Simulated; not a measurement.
A set of 12 reactions (carbene extrusion), with CCSD(T)/CBS values in kJ/mol:

| reaction | ΔE |
| --- | --- |
| `C=C[CH2][GaH2]` → `C=[CH][GaH2]` + `[CH2]` (triplet) | 447.4 |
| `CSC(=N)N` → `[CH2]` (triplet) + `N=C(N)S` | 430.6 |
| `CO[SiH](F)[Se]C` → `[CH2]` (triplet) + `C[Se][SiH](O)F` | 375.4 |
| `NCBO` → `[CH2]` (triplet) + `NBO` | 291.3 |
| `C[SiH2][SnH2][CH3]` → `C[SiH2][SnH3]` + `[CH2]` (triplet) | 463.7 |
| `C[SiH]1[CH2][Al]1[SH]` → `[CH2]` (triplet) + `[SH][Al]1[CH2][SiH2]1` | 476.7 |
| `COC=C=N` → `[CH2]` (triplet) + `N=C=CO` | 392.7 |
| `CSB(O)Cl` → `[CH2]` (triplet) + `OB(S)Cl` | 429.4 |
| `C[C@H]1C[C@@H]1C` → `CC1CC1` + `[CH2]` (triplet) | 442.9 |
| `CO[Si](C)(O)Br` → `[CH2]` (triplet) + `C[Si](O)(O)Br` | 380.9 |
| `CB(C)S` → `[CH2]` (triplet) + `CBS` | 481.2 |
| `NC/C=C\F` → `N/C=C\F` + `[CH2]` (triplet) | 420.5 |

Gas-phase electronic energies from the program, PBE0-D4/def2-TZVP geometries. CBS: MP2 limit from def2 TZ/QZ plus the TZ coupled-cluster correction, frozen cores. Small cases extrapolate CCSD(T) itself. Double bonds are as drawn, so ΔE can hold a change between cis and trans. DFT in def2-TZVPP. B3LYP here is the variant with VWN-RPA as its local correlation; programs differ in this. Triplets are unrestricted, without spin–orbit coupling. def2 core potentials past Kr. For Br, Ga, Se, Sn outer-core shells are correlated without core-valence functions, which leaves a few kJ/mol of doubt a bond. Scalar relativity is left out up to krypton. One conformer a species, not always the lowest.

Question: Give the mean, mean absolute and largest difference (level minus CCSD(T)/CBS, kJ/mol) for: PBE-D4, r2SCAN-D4, PBE0-D4, B3LYP-D4, ωB97X-V, B2PLYP, PBE, r2SCAN, PBE0, HF/def2-TZVPP, MP2/def2-QZVPP, SCS-MP2/def2-QZVPP, HF/CBS(def2), CCSD/CBS(def2). (Estimate.)

Answer: The calculation gave: 
```tsv
level	mean	mean absolute	largest
PBE-D4	6.8	7.4	14.0
r2SCAN-D4	-22.2	22.2	-30.8
PBE0-D4	-2.5	3.1	-10.2
B3LYP-D4	-7.4	7.4	-13.9
ωB97X-V	10.3	10.3	15.8
B2PLYP	-10.4	10.4	-15.6
PBE	0.2	3.1	-8.3
r2SCAN	-24.1	24.1	-32.4
PBE0	-8.2	8.2	-15.8
HF/def2-TZVPP	-149.9	149.9	-177.6
MP2/def2-QZVPP	8.3	8.3	14.0
SCS-MP2/def2-QZVPP	9.7	9.7	12.0
HF/CBS(def2)	-149.8	149.8	-178.3
CCSD/CBS(def2)	-12.0	12.0	-16.1
```

The largest T1 diagnostic in the set is 0.014, for `N=C=CO` (customary mark 0.02).

CCSD(T)/CBS is a level of theory with its own doubt, and the functionals carry their triple-zeta basis error, so these figures describe this set and don't rank the functionals.

Wall-clock times of runs on species here (3 to 15 atoms): PBE-D4/def2-TZVPP single point (25 runs), 0.5 to 7.5 s each on 2 to 4 threads, plus one NVIDIA H100 GPU for 3 of the runs; r2SCAN-D4/def2-TZVPP single point (25 runs), 0.91 to 9.1 s each on 2 to 4 threads, plus one NVIDIA H100 GPU for 3 of the runs; MP2/def2-QZVPP single point (22 runs), 3.7 to 56 s each on 2 to 4 threads, plus one NVIDIA H100 GPU for 4 of the runs; PBE0-D4/def2-TZVP vibrational analysis (16 runs), 1.9 s to 3.2 min each on 2 to 4 threads, plus one NVIDIA H100 GPU for one of the runs. They ran on various AMD EPYC, Arm Neoverse and Intel Xeon processors (where recorded). Some hosts and some GPUs were shared, so the times are rough. The program was a development build.
